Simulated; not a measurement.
Isolated molecules relaxed with PBE0-D4/def2-TZVP; ΔE leaves out vibrations. CCSD(T)/CBS is the MP2 limit (def2-TZVPP, def2-QZVPP) plus CCSD(T) − MP2 in def2-TZVPP, frozen cores. Functionals use def2-TZVPP. B3LYP here is the variant with VWN-RPA as its local correlation; programs differ in this. One conformer a species, not always the lowest.

Reaction (ligand exchange at the Si–C bond): `OCC[SiH2]S` + `O[SiH3]` → `[SiH3]O[SiH2]S` + `CCO`

`OCC[SiH2]S`:

Cartesian coordinates in Å:
```
O -1.019 0.899 0.971
C 0.009 1.365 0.110
C 0.981 0.228 -0.122
Si 0.136 -1.338 -0.737
S -0.678 -2.528 0.836
H -1.683 1.585 1.064
H -0.416 1.688 -0.849
H 0.520 2.227 0.557
H 1.527 -0.003 0.798
H 1.722 0.535 -0.868
H -0.899 -0.950 -1.735
H 1.121 -2.231 -1.402
H -1.321 -1.477 1.376
```

`O[SiH3]`:

```xyz
6

O     0.056    1.006   -0.792
Si   -0.023   -0.385    0.088
H     0.112    1.835   -0.315
H     1.180   -0.561    0.947
H    -0.103   -1.485   -0.899
H    -1.222   -0.410    0.971
```

`[SiH3]O[SiH2]S`:

Cartesian coordinates in Å:
```
Si -1.623 0.284 0.561
O 0.000 0.519 0.664
Si 1.362 0.347 -0.217
S 1.235 -1.251 -1.624
H -2.241 0.930 1.742
H -1.931 -1.169 0.567
H -2.159 0.894 -0.683
H 1.594 1.548 -1.052
H 2.470 0.115 0.734
H 1.293 -2.218 -0.692
```

`CCO`:

Cartesian coordinates in Å:
```
C 0.765 -0.156 0.474
C -0.639 -0.195 -0.089
O -1.005 1.006 -0.737
H 0.994 -1.080 1.010
H 0.878 0.683 1.165
H 1.506 -0.044 -0.324
H -1.366 -0.325 0.716
H -0.752 -1.054 -0.766
H -0.381 1.165 -1.450
```

CCSD(T)/CBS gives -116.5 kJ/mol.

(1) Another level gave -117.2 kJ/mol. Which?
A. B3LYP/def2-TZVPP
B. r2SCAN/def2-TZVPP
C. PBE-D4/def2-TZVPP
D. PBE0/def2-TZVPP

Largest T1 diagnostic among the species: 0.011.

Answers

(1) B. r2SCAN -117.2, PBE-D4 -104.9, B3LYP -124.0, PBE0 -111.1 kJ/mol.

The D4 term adds +3.3 kJ/mol with B3LYP and +1.9 kJ/mol with PBE0; it sums over pairs of atoms, weighted by their polarisabilities, and B3LYP, whose exchange is more repulsive, gets the larger term. In def2-TZVPP, CCSD(T) changes the Hartree–Fock value by +25.0 kJ/mol (the triples alone add +3.4 kJ/mol) and MP2 changes it by +25.6 kJ/mol. From PBE to PBE0 (25 % exact exchange), in def2-TZVPP and without D4, ΔE moves by −4.0 kJ/mol.

CCSD(T)/CBS has its own doubt, a few kJ/mol and more with outer-core shells, so smaller differences from it don't rank the levels.

Wall-clock times of runs on species here (6 to 13 atoms): PBE-D4/def2-TZVPP single point (4 runs), 1.1 to 2.9 s each on 2 to 4 threads; PBE0-D4/def2-TZVPP single point (4 runs), 1 to 4.2 s each on 2 to 4 threads; MP2/def2-QZVPP single point (4 runs), 4.3 to 26 s each on 2 to 4 threads; PBE0-D4/def2-TZVP relaxation (4 runs), 6 to 78 s each on 2 to 4 threads; PBE0-D4/def2-TZVP vibrational analysis (3 runs), 22 s to 2.7 min each on 2 threads; CCSD(T)/def2-TZVPP single point (4 runs), 5.5 s to 4.1 min each on 2 to 4 threads. They ran on Arm Neoverse V2 or Intel Xeon Platinum 8559C (where recorded). Some hosts were shared with other jobs. The program was a development build.
